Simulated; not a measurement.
Relaxations of different proposals for one formula. Cl2H4OSi2, drawn as Cl[SiH2]O[SiH2]Cl. Multiplicity 1 throughout.

Atoms are numbered as in this geometry, which each start damages in one way:

```xyz
9

Cl     3.2590    -0.4596     0.3479
Si     1.2825     0.2286     0.3148
O      0.3086    -0.8956    -0.5517
Si    -1.3008    -0.2846    -0.5033
Cl    -2.1746    -0.6979     1.3570
H      0.8054     0.3575     1.7012
H      1.2514     1.5429    -0.3470
H     -1.3407     1.1633    -0.7721
H     -2.0907    -0.9547    -1.5467
```
Charge 0, spin multiplicity 1.

Method: PBE0/def2-TZVP, restricted as run.

|  | start | first stationary point | final structure | point group | ΔE (kcal/mol) |
|---|---|---|---|---|---|
| A | all coordinates scaled by 1.20 | very flat minimum | same bonds | C2 | 0.0 |
| B | positions of O3 and Cl5 exchanged | very flat; lowest mode 9.5i cm⁻¹, too small to tell a minimum from a saddle | same bonds; against D: Cl–Si–O–Si torsions of magnitude 65/74° (opposite signs) against 49/50° (same sign) | C1 | 0.6 |
| C | positions of Si2 and O3 exchanged | minimum | lost Si–H, Si–H, O–Si; formed Si–Si, O–H, O–H (bonds: 2 Cl–Si, 2 H–O, 2 H–Si, 1 O–Si, 1 Si–Si) | C1 | 78.5 |
| D | bond Si2-H6 stretched by 1.4 A | very flat minimum | same bonds | C2 | 0.0 |
| E | all coordinates scaled by 0.85 | very flat minimum | same bonds | C2 | 0.0 |

ΔE is the electronic energy of the final structure above the lowest one found. Bonds are judged by distance (1.2 times the sum of covalent radii, 1.32 for bridging hydrogen, 1.5 where pieces are held stiffly; atoms across a flat four-ring of two O, N, S or halogen bridges, and doubly bridged s-block atoms, are not joined). An optimiser finds the nearest stationary point, so a lower structure may exist.
